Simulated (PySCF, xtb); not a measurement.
C₃H₇FSi, SMILES C(=C)C[SiH2]F. One conformer was computed; it need not be the lowest.

Harmonic wavenumbers (cm⁻¹) from GFN2-xTB run with xtb at its own minimum, in rising order: 51, 76, 157, 254, 409, 473, 572, 593, 722, 756, 773, 797, 815, 885, 956, 1021, 1054, 1177, 1213, 1301, 1414, 1457, 1713, 2320, 2343, 2953, 2976, 3051, 3098, 3126.

Problem. What does PBE-D3(BJ)/def2-SVP run with PySCF 2.14.0 give at its own minimum? (The exact figures need the calculation; the answer reports its results.)

Solution. 58, 76, 171, 261, 408, 492, 580, 709, 736, 814, 831, 885, 894, 917, 931, 987, 1008, 1118, 1163, 1270, 1361, 1388, 1658, 2176, 2188, 2986, 3050, 3069, 3077, 3172. Paired by order, the mean absolute difference is 47 cm⁻¹ and the zero-point energies are 55.0 and 54.9 kcal/mol.
